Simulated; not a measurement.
Consider the substitution at a C–Si bond: `C#C[Si](F)(F)C#C` + `NCS` → `C#CSCN` + `C#C[SiH](F)F`.

Computed with an electronic-structure code on PBE0-D4/def2-TZVP structures; ΔE is electronic, products minus reactants. CBS: MP2 limit from def2 TZ/QZ plus the TZ coupled-cluster correction, frozen cores. DFT in def2-TZVPP. HSE06 is defined as in plane-wave codes. Each species was taken in one conformer, which may not be the lowest.

CCSD(T)/CBS gives +51.0 kJ/mol.

(1) Another level gave +48.4 kJ/mol. Which?
A. r2SCAN0-D4/def2-TZVPP
B. CCSD/def2-TZVPP
C. BHLYP/def2-TZVPP
D. HSE06-D4/def2-TZVPP

Largest T1 diagnostic among the species: 0.013.

## Answers

(1) C. BHLYP 48.4, HSE06-D4 36.9, r2SCAN0-D4 41.4, CCSD/def2-TZVPP 54.8 kJ/mol.

From BLYP to BHLYP (50 % exact exchange), in def2-TZVPP and without D4, ΔE moves by +13.4 kJ/mol. In def2-TZVPP, CCSD(T) changes the Hartree–Fock value by −8.8 kJ/mol (the triples alone add −4.1 kJ/mol) and MP2 changes it by −14.5 kJ/mol.

CCSD(T)/CBS has its own doubt, a few kJ/mol and more with outer-core shells, so smaller differences from it don't rank the levels.

Wall times of runs on species here (7 to 10 atoms): PBE0-D4/def2-TZVPP single point (4 runs), 1.8 to 3 s each; PBE0-D4/def2-TZVP vibrational analysis (4 runs), 53 s to 2.4 min each. They ran on 2 to 4 threads of Arm Neoverse V2 (where recorded). Some hosts were shared, and the program was a development build.
